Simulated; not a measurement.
All-electron atom: Sb2+ in [Kr] 4d10 5s2 6p1 (not the ground configuration).

Method: scalar-relativistic Kohn-Sham, RPBE, spin-polarised, spherical densities, finite nucleus; open shells are filled with parallel spins first (spin-orbit coupling, left out, can overturn this in heavy ions); Fermi nuclear charge, rms radius 4.6802 fm; computed with a radial shooting solver on a logarithmic mesh with Libxc functionals.

Energy parts (eV):
total: -176336.416
kinetic: 184422.730
electron-nucleus: -425325.928
Hartree: 69186.808
exchange-correlation: -4620.026

Orbitals (lengths in bohr, moments of r in powers of bohr; <r^-3> diverges for s and p1/2; r(max) is where P^2 peaks):
| orbital | occ. | eigenvalue (eV) | <r^-3> | r(max) | <r^4> | <r^2> |
|---|---|---|---|---|---|---|
| 1s up | 1 | -30329.33 | - | 0.01835 | 3.124e-06 | 0.001094 |
| 1s down | 1 | -30329.32 | - | 0.01835 | 3.124e-06 | 0.001094 |
| 2s up | 1 | -4635.467 | - | 0.1037 | 0.0005397 | 0.01773 |
| 2s down | 1 | -4635.464 | - | 0.1037 | 0.0005397 | 0.01773 |
| 2p up | 3 | -4163.580 | 5036 | 0.08305 | 0.0003889 | 0.01401 |
| 2p down | 3 | -4163.574 | 5036 | 0.08305 | 0.0003889 | 0.01401 |
| 3s up | 1 | -927.9038 | - | 0.2999 | 0.02374 | 0.1248 |
| 3s down | 1 | -927.8971 | - | 0.2999 | 0.02374 | 0.1248 |
| 3p up | 3 | -774.0805 | 942.9 | 0.2934 | 0.02507 | 0.1253 |
| 3p down | 3 | -774.0728 | 942.9 | 0.2934 | 0.02507 | 0.1253 |
| 3d up | 5 | -539.5228 | 129.8 | 0.2443 | 0.02248 | 0.1106 |
| 3d down | 5 | -539.5156 | 129.8 | 0.2443 | 0.02248 | 0.1106 |
| 4s up | 1 | -172.4166 | - | 0.7228 | 0.7405 | 0.7069 |
| 4s down | 1 | -172.4005 | - | 0.7228 | 0.7403 | 0.7069 |
| 4p up | 3 | -125.3486 | 174.3 | 0.7626 | 1.054 | 0.8278 |
| 4p down | 3 | -125.3306 | 174.3 | 0.7626 | 1.053 | 0.8275 |
| 4d up | 5 | -56.9061 | 17.11 | 0.8464 | 2.626 | 1.225 |
| 4d down | 5 | -56.8705 | 17.13 | 0.8464 | 2.619 | 1.223 |
| 5s up | 1 | -33.1568 | - | 1.813 | 31.59 | 4.618 |
| 5s down | 1 | -33.0645 | - | 1.814 | 32.56 | 4.678 |
| 6p up | 1 | -9.8373 | 4.428 | 5.167 | 1351 | 31.53 |

The highest occupied level is 6p up at -9.837 eV. Summed over all electrons, <r^2> = 61.68 bohr^2, which gives a Langevin (diamagnetic) susceptibility term of -48.9 x 10^-6 cm^3/mol. The density falls to 0.001 e/bohr^3 at r = 4.78 bohr. The spin density at the nucleus is 0.5497 e/bohr^3 (1s -0.0291, 2s 0.0113, 3s 0.0050, 4s 0.0186, 5s 0.5439).

Run time: the run behind this needed 0.36 s (wall time) on one thread (processor not recorded).
